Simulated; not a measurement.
Born–Oppenheimer molecular dynamics of CH₉AlFNSi (14 atoms, charge 0, multiplicity 1). It starts from a rough guess of a transition structure, not a stationary point.

The calculation used UKS PBE0-D4/STO-3G.

```yaml
ensemble: NVE (velocity Verlet)
time_step: 0.5 fs
steps_asked: 150
starting_velocities_drawn_for: 100 K
seed: 318833
```

Frames 1 fs apart, positions in Å.

Velocities at 5 fs (Å/ps):

```
Al 1.32 0.35 1.96
Si -2.18 -0.55 -3.89
C 1.00 3.50 5.40
F 1.40 0.93 1.62
H -37.94 106.63 11.83
N 3.93 -11.07 -3.08
H -14.93 -2.71 11.56
H -22.79 -5.86 -14.77
H 1.91 24.91 -0.29
H -4.47 -8.94 11.23
H -2.78 6.98 -7.98
H -1.96 1.46 8.25
H -9.20 -16.36 -11.38
H 24.64 -5.64 -4.63
```

```xyz
14
Properties=species:S:1:pos:R:3 time_fs=5 energy_less_start_eV=-0.881 T=662
Al -0.762 -0.282 -0.428
Si 1.081 -0.729 1.485
C -0.053 -0.400 -2.277
F -2.172 -0.992 0.073
H -0.205 0.999 1.125
N -0.890 1.610 0.669
H 2.389 -0.213 1.157
H 0.954 -0.566 2.909
H 1.286 -2.186 1.398
H -0.607 -1.208 -2.778
H -0.137 0.530 -2.856
H 1.009 -0.665 -2.256
H -0.394 2.566 0.507
H -1.667 1.861 1.383
14
Properties=species:S:1:pos:R:3 time_fs=6 energy_less_start_eV=-0.759 T=589
Al -0.760 -0.281 -0.426
Si 1.078 -0.730 1.480
C -0.052 -0.396 -2.271
F -2.171 -0.991 0.075
H -0.232 1.099 1.149
N -0.887 1.600 0.666
H 2.376 -0.215 1.169
H 0.931 -0.570 2.896
H 1.288 -2.159 1.398
H -0.611 -1.215 -2.767
H -0.140 0.536 -2.863
H 1.007 -0.664 -2.248
H -0.407 2.542 0.495
H -1.638 1.852 1.374
14
Properties=species:S:1:pos:R:3 time_fs=7 energy_less_start_eV=-0.859 T=652
Al -0.758 -0.281 -0.423
Si 1.075 -0.731 1.475
C -0.052 -0.392 -2.264
F -2.169 -0.989 0.076
H -0.219 1.173 1.208
N -0.886 1.592 0.660
H 2.366 -0.214 1.181
H 0.906 -0.571 2.887
H 1.292 -2.133 1.398
H -0.610 -1.217 -2.757
H -0.145 0.536 -2.869
H 1.005 -0.664 -2.240
H -0.425 2.510 0.478
H -1.608 1.838 1.358
14
Properties=species:S:1:pos:R:3 time_fs=8 energy_less_start_eV=-1.090 T=796
Al -0.755 -0.281 -0.419
Si 1.071 -0.732 1.469
C -0.053 -0.388 -2.257
F -2.167 -0.988 0.077
H -0.169 1.220 1.299
N -0.887 1.586 0.652
H 2.364 -0.209 1.195
H 0.879 -0.567 2.882
H 1.297 -2.115 1.398
H -0.605 -1.214 -2.748
H -0.150 0.530 -2.872
H 1.004 -0.665 -2.232
H -0.445 2.481 0.453
H -1.589 1.824 1.343
14
Properties=species:S:1:pos:R:3 time_fs=9 energy_less_start_eV=-1.061 T=781
Al -0.751 -0.281 -0.414
Si 1.066 -0.732 1.462
C -0.055 -0.383 -2.249
F -2.164 -0.986 0.077
H -0.108 1.256 1.396
N -0.888 1.579 0.644
H 2.368 -0.200 1.208
H 0.851 -0.560 2.880
H 1.306 -2.108 1.399
H -0.598 -1.206 -2.739
H -0.156 0.519 -2.872
H 1.003 -0.665 -2.226
H -0.462 2.469 0.416
H -1.590 1.814 1.335
14
Properties=species:S:1:pos:R:3 time_fs=10 energy_less_start_eV=-0.962 T=719
Al -0.747 -0.281 -0.408
Si 1.060 -0.733 1.454
C -0.057 -0.379 -2.240
F -2.162 -0.984 0.078
H -0.062 1.292 1.473
N -0.886 1.569 0.636
H 2.377 -0.188 1.223
H 0.822 -0.550 2.880
H 1.318 -2.116 1.399
H -0.588 -1.196 -2.731
H -0.163 0.506 -2.870
H 1.002 -0.665 -2.220
H -0.476 2.475 0.367
H -1.614 1.809 1.333
14
Properties=species:S:1:pos:R:3 time_fs=11 energy_less_start_eV=-0.935 T=701
Al -0.742 -0.282 -0.402
Si 1.054 -0.733 1.445
C -0.060 -0.374 -2.230
F -2.159 -0.982 0.078
H -0.041 1.329 1.518
N -0.882 1.559 0.632
H 2.387 -0.173 1.238
H 0.793 -0.537 2.878
H 1.334 -2.134 1.401
H -0.579 -1.186 -2.726
H -0.169 0.494 -2.868
H 1.000 -0.664 -2.214
H -0.491 2.494 0.308
H -1.652 1.808 1.330
14
Properties=species:S:1:pos:R:3 time_fs=12 energy_less_start_eV=-1.037 T=768
Al -0.736 -0.282 -0.394
Si 1.047 -0.733 1.436
C -0.063 -0.369 -2.219
F -2.157 -0.979 0.078
H -0.050 1.370 1.525
N -0.875 1.548 0.630
H 2.395 -0.158 1.255
H 0.764 -0.523 2.873
H 1.350 -2.159 1.403
H -0.572 -1.180 -2.723
H -0.175 0.486 -2.866
H 0.996 -0.660 -2.208
H -0.511 2.512 0.247
H -1.694 1.806 1.317
14
Properties=species:S:1:pos:R:3 time_fs=13 energy_less_start_eV=-1.323 T=951
Al -0.730 -0.282 -0.386
Si 1.040 -0.734 1.426
C -0.066 -0.365 -2.207
F -2.154 -0.976 0.077
H -0.086 1.413 1.495
N -0.866 1.538 0.631
H 2.397 -0.143 1.273
H 0.735 -0.508 2.861
H 1.368 -2.181 1.407
H -0.569 -1.179 -2.723
H -0.181 0.485 -2.867
H 0.992 -0.654 -2.203
H -0.540 2.518 0.189
H -1.730 1.802 1.289
14
Properties=species:S:1:pos:R:3 time_fs=14 energy_less_start_eV=-1.660 T=1164
Al -0.722 -0.283 -0.376
Si 1.033 -0.734 1.415
C -0.069 -0.361 -2.195
F -2.151 -0.974 0.077
H -0.143 1.457 1.435
N -0.857 1.530 0.635
H 2.391 -0.129 1.292
H 0.707 -0.492 2.842
H 1.383 -2.197 1.413
H -0.568 -1.180 -2.724
H -0.187 0.490 -2.867
H 0.987 -0.645 -2.197
H -0.579 2.503 0.139
H -1.753 1.794 1.241
14
Properties=species:S:1:pos:R:3 time_fs=15 energy_less_start_eV=-1.689 T=1182
Al -0.715 -0.284 -0.366
Si 1.026 -0.735 1.405
C -0.073 -0.357 -2.183
F -2.148 -0.970 0.076
H -0.201 1.500 1.368
N -0.847 1.524 0.638
H 2.376 -0.117 1.312
H 0.679 -0.475 2.816
H 1.397 -2.202 1.421
H -0.568 -1.183 -2.723
H -0.192 0.499 -2.865
H 0.984 -0.634 -2.192
H -0.625 2.467 0.100
H -1.763 1.780 1.177
14
Properties=species:S:1:pos:R:3 time_fs=16 energy_less_start_eV=-1.561 T=1109
Al -0.706 -0.285 -0.354
Si 1.018 -0.737 1.393
C -0.076 -0.354 -2.171
F -2.145 -0.967 0.075
H -0.227 1.540 1.331
N -0.841 1.520 0.640
H 2.353 -0.107 1.331
H 0.651 -0.459 2.785
H 1.407 -2.195 1.429
H -0.569 -1.185 -2.719
H -0.197 0.509 -2.858
H 0.982 -0.622 -2.185
H -0.675 2.412 0.070
H -1.763 1.760 1.103
```

Of the whole run (75 fs, mean temperature of the second half 989 K): The conserved energy stayed within 1.1 meV per atom of its start (net change -0.62 meV per atom), so the integration is sound. The kinetic energy rose, since the run started high on the potential surface and went downhill. A run of 0.075 ps of so small a system gives no equilibrium averages. The orbitals were unrestricted but ended closed-shell. Limits of this set-up: minimal basis.

The run took 6.8 min on 1 thread of Intel(R) Xeon(R) 6975P-C (Granite Rapids) (shared host), peak memory 0.17 GiB.
